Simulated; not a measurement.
Pr, configuration [Kr] 4d10 4f3 5s2 5p5 6s2 6p1 (not the ground configuration). Method: Dirac Kohn-Sham, exchange-only B88, spin-unpolarised, spherical densities, finite nucleus; open shells fill j = l - 1/2 first; Fermi nuclear charge, rms radius 4.8919 fm; computed with a radial shooting solver on a logarithmic mesh with Libxc functionals.

Normalised radial functions P(r) = r R(r) (large component), r in bohr:

```
   r/bohr * 5p3/2, o 4f5/2, + 6p3/2 (the largest magnitude, 0.944, reaches the edge; | marks zero, & curves that meet)
0.0008483                             &
 0.001371                             &
 0.002198                             &
 0.003552                             &
 0.005695                             &
 0.009203                             &*
  0.01487                             & *
  0.02384                             o+ *
  0.03853                             o+   *
  0.06227                             o +   *
  0.09984                             +&
   0.1613                      *    + |   o
   0.2587                       *   + |          o
    0.418                             |  +      *          o
   0.6756                             | +     *                  o
    1.083             *          +    |                      o
     1.75     *                   +   |             o
    2.829                   *         |     o+
    4.535                            *| o          +
    7.329                             &        +
    11.75                             &  +
    18.99                             &
```

5p3/2: eigenvalue -23.949 eV, 3 radial nodes at r = 0.107, 0.315, 0.801 bohr, <r> = 1.76 bohr, 90 % of the charge inside 2.57 bohr. 4f5/2: eigenvalue -5.196 eV, 0 radial nodes, <r> = 1.11 bohr, 90 % of the charge inside 1.95 bohr. 6p3/2 (empty): eigenvalue -1.479 eV, 4 radial nodes at r = 0.106, 0.313, 0.783, 2.14 bohr, <r> = 5.72 bohr, 90 % of the charge inside 8.62 bohr.

Timing: the run behind this took 0.26 s (wall time) on one thread (processor not recorded).
